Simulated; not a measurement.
Results of a calculation; reference values are marked as such.
Correlation energies from several functionals, in hartree. Species: Li [He] 2s1; Ir4+ [Xe] 4f14 5d5. Code: a radial shooting solver on a logarithmic mesh with Libxc functionals. Model: non-relativistic Kohn-Sham, PBE, spin-polarised, spherical densities, point nucleus. Every spin shell is full or empty, so the densities are truly spherical. Functionals are evaluated on that one density, not self-consistently.

functional,Li,Ir4+
PW92,-0.15072,-7.7160
VWN5,-0.15140,-7.7485
Wigner,-0.10418,-3.8770
Chachiyo,-0.14757,-7.6280
LYP,-0.053766,-3.9843
P86,-0.052195,-5.0567
AM05,-0.13163,-7.2723
TPSS,-0.049222,-4.5006

Run times: of two timed runs behind this, the shorter needed 0.08 s of wall time and the longer 0.26 s, on one thread (processor not recorded).
